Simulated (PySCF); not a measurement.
# Electron correlation in Pb (lead, neutral)

[Xe] 4f14 5d10 6s2 6p2, high-spin 3P determinant. All numbers are calculated (PySCF 2.14, scalar relativity through the core potential, in aug-cc-pV5Z-PP with ECP60MDF). Frozen: 5s2 5p6 5d10; 4 electrons correlated.

| level | correlation energy (mhartree) |
| --- | --- |
| CCSD | -49.98 |
| (T) | -1.33 |
| CCSD(T) | -51.31 |

Diagnostics: T1 = 0.0080, D1 = 0.0199, largest double amplitude 0.048.

Is a single reference adequate?

Yes, within this model without spin-orbit coupling: T1 lies below 0.03 and no double amplitude reaches 0.07.

Spin-orbit coupling is strong in this species, so the high-spin LS determinant is a model state.

Cost: the PySCF run behind this took 60 s of wall time on 2 threads of Arm Neoverse V1. The host was shared with other jobs. Work shared with other runs, such as the integrals, isn't counted.
